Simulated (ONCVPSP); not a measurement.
# How hard is this Ge ONCV potential?

Ge (Z = 32), optimised norm-conserving Vanderbilt (ONCV), made with ONCVPSP 4.0.1 (PBEsol, scalar-relativistic). Core [Ar], reference 3d10 4s2 4p1 (charge +1). Waves: 4s: rc 1.55 bohr, ncon 5, nbas 8, qcut 3.8 1/bohr, 2 projectors, debl 3.3 Ha; 4p: rc 1.80 bohr, ncon 4, nbas 7, qcut 5.2 1/bohr, 2 projectors, debl 2.8 Ha; 3d: rc 0.70 bohr, ncon 3, nbas 7, qcut 18 1/bohr, 2 projectors, debl 0.3 Ha. Local part: polynomial inside 0.60 bohr (lpopt 5, dvloc0 3 Ha). Core correction: Teter function, fcfact 1.75, rcfact 1.2.

In the d channel the program set the typed energies aside and used -1.409, 0.250 Ha.

Question: For each optimised wave give the share of its norm inside rc, the residual kinetic energy above qcut (Ha) and the cutoffs (Ha) for errors of 10, 1, 0.1 and 0.01 mHa per electron.

Answer:

| wave | norm inside rc | residual KE | 10 mHa | 1 mHa | 0.1 mHa | 0.01 mHa |
| --- | --- | --- | --- | --- | --- | --- |
| 4s | 0.274 | 3.6e-03 | 5.7 | 20.5 | 62.4 | 73.1 |
| s projector 2 | 0.084 | 5.5e-02 | 34.1 | 82.0 | 95.4 | 104.7 |
| 4p | 0.235 | 1.0e-05 | 2.4 | 8.2 | 11.1 | 13.9 |
| p projector 2 | 0.106 | 8.8e-04 | 8.2 | 12.2 | 57.3 | 67.4 |
| 3d | 0.558 | 2.2e-04 | 127.2 | 148.3 | 263.9 | 655.9 |
| d projector 2 | 0.036 | 2.5e-05 | 100.1 | 129.5 | 150.4 | 200.5 |

The occupied waves need 148 Ha and 264 Ha for 1 and 0.1 mHa. Note: ghosts flagged at negative energy: s at -174.7 eV; GHOST(+) flagged for p at 2.01 eV. A true bound ghost makes a file unfit for plane-wave use. 2 of 4 tests not solved or not reliable.

Run time: the ONCVPSP run behind this took 5.4 s of wall time on one thread (processor not recorded).
